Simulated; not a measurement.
The numbers below are computed, except where a source is named.
Mo2+, 40 electrons, occupied as [Ar] 3d10 4s1.5 4p6 4d4.5 (fractional occupations, a model configuration). Code: a radial shooting solver on a logarithmic mesh with Libxc functionals. Model: Dirac Kohn-Sham, PBEsol, spin-unpolarised, spherical densities, finite nucleus; open shells are shared between the two j in proportion to 2j + 1; Fermi nuclear charge, rms radius 4.4091 fm.

X-ray form factor f0, the Fourier transform of the density (f0(0) = 40):

| sin(theta)/lambda (1/angstrom) | f0 (electrons) |
|---|---|
| 0.05 | 39.429 |
| 0.1 | 37.860 |
| 0.15 | 35.638 |
| 0.2 | 33.145 |
| 0.25 | 30.672 |
| 0.3 | 28.388 |
| 0.4 | 24.611 |
| 0.5 | 21.788 |
| 0.6 | 19.588 |
| 0.8 | 16.025 |
| 1 | 12.958 |
| 1.25 | 9.898 |
| 1.5 | 7.843 |
| 2 | 5.821 |

Timing: the run behind this took 0.1 s (wall time) on one thread (processor not recorded).
